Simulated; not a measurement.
Total energies of CH6BNSeSi (`[SiH3]B1NC1[SeH]`).

Z-matrix (Å, degrees):
```
Si
B 1 1.988
H 1 1.487 2 112.4
H 1 1.487 2 109.6 3 121.1
H 1 1.488 2 108.9 3 -120.5
N 2 1.350 1 148.4 3 1.4
C 2 1.563 1 152.5 3 170.3
H 6 1.005 2 154.0 1 19.5
Se 7 1.943 2 122.5 1 -67.9
H 7 1.087 2 123.8 1 86.0
H 9 1.470 7 95.9 2 12.4
```

The species carries charge 0 and has multiplicity 1. Correlated methods include outer-core shells of Se, which these sets cover unevenly. Scalar relativity is left out up to krypton. The geometry is a stationary point of PBE0-D4/def2-TZVP. It is one conformer, not always the lowest. Basis def2-TZVPP.

RPA on PBE orbitals: Hartree–Fock energy of these orbitals -2809.22020 Eh, correlation -1.42929 Eh (frozen core).

```csv
functional,energy without D4 (Eh),D4 term (kJ/mol)
r2SCANh,-2812.26060,-6.9
r2SCAN0,-2812.24639,-7.6
```

(1) Give the same for LDA (SPW92), PBE, revPBE, BLYP, r2SCAN, B97M-V, PBE0, B3LYP, HSE06 (plane-wave form), BHLYP, CAM-B3LYP, LC-ωPBE, ωB97X-V, ωB97M-V, B2PLYP, PBE-QIDH. (An estimate is asked.)

B3LYP takes the VWN-RPA correlation (the form of Gaussian; ORCA's B3LYP/G). HSE06 is the plane-wave form, built on full-range PBE exchange. The double hybrids freeze the cores in their second-order part.

## Answers

(1) The calculation gave: 
```json
{"functional": "LDA (SPW92)", "energy without D4 (Eh)": "-2806.68790", "D4 term (kJ/mol)": "–"}
{"functional": "PBE", "energy without D4 (Eh)": "-2811.70934", "D4 term (kJ/mol)": "-25.5"}
{"functional": "revPBE", "energy without D4 (Eh)": "-2812.08970", "D4 term (kJ/mol)": "-73.1"}
{"functional": "BLYP", "energy without D4 (Eh)": "-2812.36078", "D4 term (kJ/mol)": "-55.5"}
{"functional": "r2SCAN", "energy without D4 (Eh)": "-2812.27101", "D4 term (kJ/mol)": "-6.4"}
{"functional": "B97M-V", "energy without D4 (Eh)": "-2811.87418", "D4 term (kJ/mol)": "–"}
{"functional": "PBE0", "energy without D4 (Eh)": "-2811.82816", "D4 term (kJ/mol)": "-21.8"}
{"functional": "B3LYP", "energy without D4 (Eh)": "-2812.44651", "D4 term (kJ/mol)": "-41.4"}
{"functional": "HSE06 (plane-wave form)", "energy without D4 (Eh)": "-2811.81740", "D4 term (kJ/mol)": "-20.5"}
{"functional": "BHLYP", "energy without D4 (Eh)": "-2812.29475", "D4 term (kJ/mol)": "-32.8"}
{"functional": "CAM-B3LYP", "energy without D4 (Eh)": "-2812.44390", "D4 term (kJ/mol)": "-22.5"}
{"functional": "LC-ωPBE", "energy without D4 (Eh)": "-2811.87879", "D4 term (kJ/mol)": "–"}
{"functional": "ωB97X-V", "energy without D4 (Eh)": "-2812.08188", "D4 term (kJ/mol)": "–"}
{"functional": "ωB97M-V", "energy without D4 (Eh)": "-2812.16746", "D4 term (kJ/mol)": "–"}
{"functional": "B2PLYP", "energy without D4 (Eh)": "-2811.77301", "D4 term (kJ/mol)": "–"}
{"functional": "PBE-QIDH", "energy without D4 (Eh)": "-2811.40408", "D4 term (kJ/mol)": "–"}
```

LC-ωPBE has ω = 0.4 bohr⁻¹.

Wall times of runs on this molecule (11 atoms): LC-wPBE/def2-TZVPP single point, 2.1 s; PBE0-D4/def2-TZVPP single point, 3.2 s; wB97X-V/def2-TZVPP single point, 5.5 s; wB97M-V/def2-TZVPP single point, 8 s; PBE0-D4/def2-TZVP relaxation, 41 s; PBE0-D4/def2-TZVP vibrational analysis, 2.1 min. They ran on 4 threads (processor not recorded). The program was a development build.
